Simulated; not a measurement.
One start relaxed at several levels (unnamed code in def2-TZVP; correlated levels with the program's default frozen cores; r2SCANh unrestricted, CAM-B3LYP unrestricted, MP2 restricted, CCSD(T) restricted): Li(Me), multiplicity 1.

```xyz
5

Li    -1.2498    -0.7217    -1.0402
C      0.0940     0.0498     0.0601
H      0.6925    -0.6867     0.6221
H     -0.3482     0.7372     0.8382
H      0.8115     0.6214    -0.4803
```
Charge 0, spin multiplicity 1.

MP2 started from a stationary point reached with r2SCANh/def2-TZVP; CCSD(T) started from a stationary point reached with r2SCANh/def2-TZVP. Bonds are judged by distance (1.2 times the sum of covalent radii, 1.32 for bridging hydrogen, 1.5 where pieces are held stiffly; atoms across a flat four-ring of two O, N, S or halogen bridges, and doubly bridged s-block atoms, are not joined).

```json
[
 {"level": "r2SCANh", "first stationary point": "minimum", "lowering from it (kcal/mol)": "0.0", "final structure": "same bonds", "point group": "C3v", "C–Li bonds (Å)": "1.966", "C–H bonds (Å)": "1.098", "lowest mode (cm⁻¹)": "430", "rough cost (core-s, shared machine)": "50"},
 {"level": "CAM-B3LYP", "first stationary point": "minimum", "lowering from it (kcal/mol)": "0.0", "final structure": "same bonds", "point group": "C3v", "C–Li bonds (Å)": "1.959", "C–H bonds (Å)": "1.096", "lowest mode (cm⁻¹)": "452", "rough cost (core-s, shared machine)": "40"},
 {"level": "MP2", "first stationary point": "minimum", "lowering from it (kcal/mol)": "0.0", "final structure": "same bonds", "point group": "C3v", "C–Li bonds (Å)": "1.978", "C–H bonds (Å)": "1.097", "lowest mode (cm⁻¹)": "454", "rough cost (core-s, shared machine)": "30 (from a pre-relaxed start)"},
 {"level": "CCSD(T)", "first stationary point": "minimum", "lowering from it (kcal/mol)": "0.0", "final structure": "same bonds", "point group": "C3v", "C–Li bonds (Å)": "1.976", "C–H bonds (Å)": "1.101", "lowest mode (cm⁻¹)": "450", "rough cost (core-s, shared machine)": "200 (from a pre-relaxed start)"}
]
```

No other multiplicity that converged ends lower.
r2SCANh, CAM-B3LYP: At the end point <S²> = 0.00.
MP2, CCSD(T): Frozen core orbitals: 1, fewer than the noble-gas cores hold.
